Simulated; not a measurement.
Xe+, 53 electrons, occupied as [Kr] 4d9 5s2 5p5 6p1 (not the ground configuration).

All-electron calculation, Dirac Kohn-Sham, XLYP, spin-unpolarised, spherical densities, point nucleus; open shells fill j = l - 1/2 first. Program: a radial shooting solver on a logarithmic mesh with Libxc functionals.

Energy parts (eV):
| part | energy |
|---|---|
| total | -202685.325 |
| kinetic | 215370.277 |
| electron-nucleus | -491629.993 |
| Hartree | 78675.063 |
| exchange-correlation | -5100.673 |

Orbitals (lengths in bohr, moments of r in powers of bohr; r(max) is where P^2 peaks):
orbital,occ.,eigenvalue (eV),r(max),<r>,<1/r>,small-component weight
1s1/2,2,-34381.12,0.01715,0.02665,58.12,3.97e-02
2s1/2,2,-5371.335,0.09709,0.1142,13.59,8.50e-03
2p1/2,2,-5048.125,0.07437,0.09619,13.57,8.53e-03
2p3/2,4,-4723.311,0.07926,0.1020,12.47,8.09e-03
3s1/2,2,-1118.878,0.2791,0.3060,4.860,2.54e-03
3p1/2,2,-984.6044,0.2655,0.2961,4.771,2.48e-03
3p3/2,4,-922.8868,0.2764,0.3078,4.500,2.36e-03
3d3/2,4,-686.6846,0.2240,0.2786,4.357,2.24e-03
3d5/2,6,-673.6341,0.2271,0.2823,4.287,2.20e-03
4s1/2,2,-220.9798,0.6597,0.7130,1.980,7.48e-04
4p1/2,2,-173.2165,0.6748,0.7405,1.874,6.86e-04
4p3/2,4,-160.6772,0.6986,0.7676,1.786,6.48e-04
4d3/2,4,-83.1217,0.7374,0.8542,1.554,5.12e-04
4d5/2,5,-81.0519,0.7455,0.8643,1.532,5.02e-04
5s1/2,2,-35.9780,1.564,1.742,0.7580,1.56e-04
5p1/2,2,-23.8610,1.736,1.985,0.6589,1.20e-04
5p3/2,3,-22.1783,1.804,2.066,0.6293,1.12e-04
6p1/2,1,-5.3737,4.847,5.415,0.2333,1.86e-05
6p3/2,0,-5.1601,5.024,5.594,0.2256,1.77e-05

The highest occupied level is 6p1/2 at -5.374 eV. Summed over all electrons, <r^2> = 77.88 bohr^2, which gives a Langevin (diamagnetic) susceptibility term of -61.7 x 10^-6 cm^3/mol.

Timing: the calculation behind this took 2.8 s on one thread (processor not recorded).
